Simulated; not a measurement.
Valence configurations of At II. All-electron calculation, scalar-relativistic Kohn-Sham, PBE, spin-polarised, spherical densities, point nucleus; open shells are filled with parallel spins first (spin-orbit coupling, left out, can overturn this in heavy ions). Program: a radial shooting solver on a logarithmic mesh with Libxc functionals. Energies are relative to [Hg] 6p4; eigenvalues in eV for spin up.

\begin{tabular}{lrrrrrr}
valence & E (eV) & moment (Bohr magnetons) & e(4f) & e(5d) & e(6p) & e(6s) \\ \hline
[Hg] 6p4 & 0.000 & 2 & -203.47 & -48.634 & -15.050 & -28.374 \\
[Xe] 4f14 5d10 6s1.5 6p4.5 & 6.763 & 2 & -204.38 & -49.492 & -15.402 & -28.932 \\
[Xe] 4f14 5d10 6s1 6p5 & 13.559 & 2 & -205.28 & -50.341 & -15.750 & -29.484 \\
[Xe] 4f14 5d9.5 6s2 6p4.5 & 17.706 & 2 & -206.96 & -51.272 & -15.593 & -29.420 \\
[Xe] 4f14 5d9 6s2 6p5 & 36.132 & 2 & -210.45 & -53.888 & -16.118 & -30.438 \\
[Xe] 4f14 5d8.5 6s2 6p5.5 & 55.273 & 2 & -213.94 & -56.486 & -16.629 & -31.434 \\
[Xe] 4f13.5 5d10 6s2 6p4.5 & 97.259 & 2 & -214.73 & -52.173 & -15.630 & -29.515 \\
[Xe] 4f13.5 5d10 6s1 6p5.5 & 111.31 & 2 & -216.51 & -53.846 & -16.311 & -30.595 \\
[Xe] 4f13.5 5d9 6s2 6p5.5 & 136.01 & 2 & -221.77 & -57.442 & -16.670 & -31.537 \\
[Xe] 4f12 5d10 6s2 6p6 & 418.37 & 2 & -249.32 & -63.001 & -17.291 & -32.824 \\
\end{tabular}

NIST lists [Hg] 6p4 as the ground configuration; this level of theory agrees among the configurations tried. The energies are those of spherical high-spin densities, not of single terms.

Time and hardware: 10 timed runs behind this took 0.4 to 0.44 s of wall time each (median 0.42 s), on one thread (processor not recorded).
